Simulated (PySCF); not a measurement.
The aim was a calculation of Cl3NbO, singlet, at a GFN2-xTB geometry (such geometries of metal compounds can be far from the true shape) (all electrons, no relativity) with WB97X/3-21G (PySCF).

The PySCF input:
```python
from pyscf import gto, scf, dft

mol = gto.Mole()
mol.atom = '''
    Nb    0.24007063   -0.10404666   -0.12692450
    O     1.62517328   -0.70435045   -0.85922341
    Cl    0.67383078    0.90501679    1.77581036
    Cl   -0.80064917    1.36296239   -1.38848845
    Cl   -1.21696291   -1.68558407    0.32313055
'''
mol.basis = '3-21g'
mol.verbose = 4
mol.unit = 'Bohr'
mol.build()

mf = dft.RKS(mol)
mf.xc = 'wb97x'
mf.kernel()
```

It wrote (shortened):

```
PySCF version 2.14.0

[INPUT] verbose = 4
[INPUT] num. atoms = 5
[INPUT] num. electrons = 100
[INPUT] charge = 0
[INPUT] spin (= nelec alpha-beta = 2S) = 0
[INPUT] symmetry False subgroup None
[INPUT] Mole.unit = Bohr
[INPUT] Symbol           X                Y                Z      unit          X                Y                Z       unit  Magmom
[INPUT]  1 Nb     0.127039906407  -0.055059121344  -0.067165552907 AA    0.240070630000  -0.104046660000  -0.126924500000 Bohr   0.0
[INPUT]  2 O      0.860004663572  -0.372726206641  -0.454681447661 AA    1.625173280000  -0.704350450000  -0.859223410000 Bohr   0.0
[INPUT]  3 Cl     0.356575892792   0.478914260768   0.939718373428 AA    0.673830780000   0.905016790000   1.775810360000 Bohr   0.0
[INPUT]  4 Cl    -0.423685294706   0.721248636129  -0.734756445366 AA   -0.800649170000   1.362962390000  -1.388488450000 Bohr   0.0
[INPUT]  5 Cl    -0.643989038507  -0.891972676934   0.170993323212 AA   -1.216962910000  -1.685584070000   0.323130550000 Bohr   0.0

nuclear repulsion = 1519.77444883627
number of shells = 40
number of NR pGTOs = 177
number of NR cGTOs = 84
basis = 3-21g
ecp = {}

******** <class 'pyscf.dft.rks.RKS'> ********
method = RKS
initial guess = minao
damping factor = 0
level_shift factor = 0
DIIS = <class 'pyscf.scf.diis.CDIIS'>
diis_start_cycle = 1
diis_space = 8
diis_damp = 0
SCF conv_tol = 1e-09
SCF conv_tol_grad = None
SCF max_cycles = 50
direct_scf = True
direct_scf_tol = 1e-13
XC library pyscf.dft.libxc version 7.1.2
    S. Lehtola, C. Steigemann, M. J. T. Oliveira, and M. A. L. Marques,  SoftwareX 7, 1–5 (2018)
XC functionals = wb97x
    J.-D. Chai and M. Head-Gordon,  J. Chem. Phys. 128, 084106 (2008)
radial grids:
    Treutler-Ahlrichs [JCP 102, 346 (1995); DOI:10.1063/1.469408] (M4) radial grids

becke partition: Becke, JCP 88, 2547 (1988); DOI:10.1063/1.454033
pruning grids: <function nwchem_prune>
grids dens level: 3
symmetrized grids: False
atomic radii adjust function: <function treutler_atomic_radii_adjust>
small_rho_cutoff = 0
Set gradient conv threshold to 3.16228e-05
Initial guess from minao.
tot grids = 93160
init E= -5198.67978267912
  HOMO = -0.276303927357924  LUMO = -0.159813842440874  gap/eV = 3.16986
cycle= 1 E= -5174.15770550674  delta_E= 24.5  |g|= 1.57  |ddm|= 10.3
  HOMO = -0.0351836748251797  LUMO = 0.0692693075430668  gap/eV = 2.84231
cycle= 2 E= -5174.17291547623  delta_E= -0.0152  |g|= 1.62  |ddm|= 10.8
  HOMO = -0.172349384864265  LUMO = 0.0319918108457009  gap/eV = 5.56041
cycle= 3 E= -5174.58933647932  delta_E= -0.416  |g|= 0.0657  |ddm|= 5.35
  HOMO = -0.17065257922182  LUMO = 0.0390402326629045  gap/eV = 5.70603
cycle= 4 E= -5174.59130809359  delta_E= -0.00197  |g|= 0.0359  |ddm|= 0.61
  HOMO = -0.172888546274852  LUMO = 0.0383598056276764  gap/eV = 5.74836
cycle= 5 E= -5174.59175767964  delta_E= -0.00045  |g|= 0.0152  |ddm|= 0.143
  HOMO = -0.173417452646085  LUMO = 0.037242785687067  gap/eV = 5.73236
cycle= 6 E= -5174.59200120821  delta_E= -0.000244  |g|= 0.00817  |ddm|= 0.151
  HOMO = -0.17443552954381  LUMO = 0.0363353339224788  gap/eV = 5.73537
cycle= 7 E= -5174.59216570048  delta_E= -0.000164  |g|= 0.00345  |ddm|= 0.16
  HOMO = -0.174830949574857  LUMO = 0.0353100504982113  gap/eV = 5.71823
cycle= 8 E= -5174.59223735457  delta_E= -7.17e-05  |g|= 0.00181  |ddm|= 0.158
  HOMO = -0.175277764216674  LUMO = 0.0345793195708399  gap/eV = 5.71050
cycle= 9 E= -5174.5922515858  delta_E= -1.42e-05  |g|= 0.000452  |ddm|= 0.098
  HOMO = -0.175355344880602  LUMO = 0.0343761868065693  gap/eV = 5.70709
cycle= 10 E= -5174.59225242676  delta_E= -8.41e-07  |g|= 8.48e-05  |ddm|= 0.028
  HOMO = -0.175359771328234  LUMO = 0.034372624765366  gap/eV = 5.70711
cycle= 11 E= -5174.59225244237  delta_E= -1.56e-08  |g|= 2.87e-05  |ddm|= 0.00207
  HOMO = -0.175362026937899  LUMO = 0.0343753686363177  gap/eV = 5.70725
cycle= 12 E= -5174.59225244381  delta_E= -1.44e-09  |g|= 9.28e-06  |ddm|= 0.00061
  HOMO = -0.175359810620209  LUMO = 0.0343783155004518  gap/eV = 5.70727
cycle= 13 E= -5174.59225244401  delta_E= -2.02e-10  |g|= 3.55e-06  |ddm|= 0.000296
  HOMO = -0.175359366467011  LUMO = 0.0343790985129444  gap/eV = 5.70727
Extra cycle  E= -5174.59225244403  delta_E= -1.82e-11  |g|= 2.11e-06  |ddm|= 4.68e-05
converged SCF energy = -5174.59225244403
```

Q: Diagnose this run.

A: unit='Bohr' was typed over coordinates in ångström. The run ends without an error, but with the wrong result: -5174.59225 Eh against -5186.80540 Eh for the correct input (12.21 Eh). Signs: nuclear repulsion 1519.77 Eh in place of 804.23 Eh. Mend: drop the unit.
```diff
 mol.basis = '3-21g'
-mol.unit = 'Bohr'
 mol.build()
```
